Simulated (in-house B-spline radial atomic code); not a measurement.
Successive ionisation energies of hassium; each step leads to the configuration of the next row (after the last: [Rn] 5f4). Dirac energy differences include first-order Breit, QED and recoil terms. NIST's values go from ground level to ground level; the uncertainty of those that are theory runs from under 0.1 % in few-electron ions to several per cent in heavy many-electron ones. Computed with an all-electron radial atomic-structure program (B-spline basis): Dirac-Hartree-Fock, average of the configuration, finite nuclei.

For ions that NIST doesn't list, the configuration is carried over from the isoelectronic series.

```tsv
ion	configuration	ionisation energy (eV)	tabulated value (eV)	tabulated kind	computed minus tabulated (eV)	highest orbital	largest mean radius (bohr)
Hs	[Rn] 5f14 6d6 7s2	8.0	7.6	semi-empirical	0.4	6d5/2	2.8806
Hs+	[Rn] 5f14 6d5 7s2	17.5	18.2	semi-empirical	-0.7	7s1/2	2.6756
Hs2+	[Rn] 5f14 6d5 7s1	27.0	29.3	semi-empirical	-2.3	7s1/2	2.5556
Hs3+	[Rn] 5f14 6d4 7s1	36.1	37.7	semi-empirical	-1.6	7s1/2	2.4308
Hs4+	[Rn] 5f14 6d4	?	?	semi-empirical	?	?	?
Hs5+	[Rn] 5f14 6d3	61.7	64	semi-empirical	-2.3	6d5/2	1.7309
Hs6+	[Rn] 5f14 6d2	75.1	78.1	semi-empirical	-3.0	6d5/2	1.678
Hs7+	[Rn] 5f14 6d1	89.1	91.7	semi-empirical	-2.6	6d5/2	1.6318
Hs8+	[Rn] 5f14	157.3	159.9	tabulated theory	-2.6	6p3/2	1.2773
Hs9+	[Rn] 5f13	182.0	173.9	tabulated theory	8.1	6p3/2	1.2492
Hs10+	[Rn] 5f12	207.5	206.1	tabulated theory	1.4	6p3/2	1.2232
Hs11+	[Rn] 5f11	233.8	227	tabulated theory	6.8	6p3/2	1.1991
Hs12+	[Rn] 5f10	?	?	tabulated theory	?	?	?
Hs13+	[Rn] 5f9	288.4	285	tabulated theory	3.4	6p3/2	1.1555
Hs14+	[Rn] 5f8	316.7	314	tabulated theory	2.7	6p3/2	1.1356
Hs15+	[Rn] 5f7	?	?	tabulated theory	?	?	?
Hs16+	[Rn] 5f6	375.3	371	tabulated theory	4.3	6p3/2	1.0991
Hs17+	[Rn] 5f5	405.4	409	tabulated theory	-3.6	6p3/2	1.0823
```

**Question.** Fill in the row of Hs4+.

**Answer.** ionisation energy (eV): 48.9; tabulated value (eV): 51.2; computed minus tabulated (eV): -2.3; highest orbital: 6d5/2; largest mean radius (bohr): 1.7927.

**Question.** Fill in the row of Hs12+.

**Answer.** ionisation energy (eV): 260.8; tabulated value (eV): 258; computed minus tabulated (eV): 2.8; highest orbital: 6p3/2; largest mean radius (bohr): 1.1766.

**Question.** Fill in the row of Hs15+.

**Answer.** ionisation energy (eV): 345.7; tabulated value (eV): 351; computed minus tabulated (eV): -5.3; highest orbital: 6p3/2; largest mean radius (bohr): 1.1169.

**Question.** Where is the largest jump?

**Answer.** From Hs to Hs+, by a factor of 2.18 (8.0498 to 17.543 eV); the highest orbital goes from 6d5/2 to 7s1/2.

Where a p, d or f electron is removed, the computed value is a mean over both j, so it misses the tabulated one by a part of the spin-orbit splitting; averaging over terms and missing correlation add to the gap, relatively most at low charge.

Run times: 19 timed runs behind this took 0.91 to 2.5 s of wall time each (median 1.8 s), on one thread (processor not recorded).
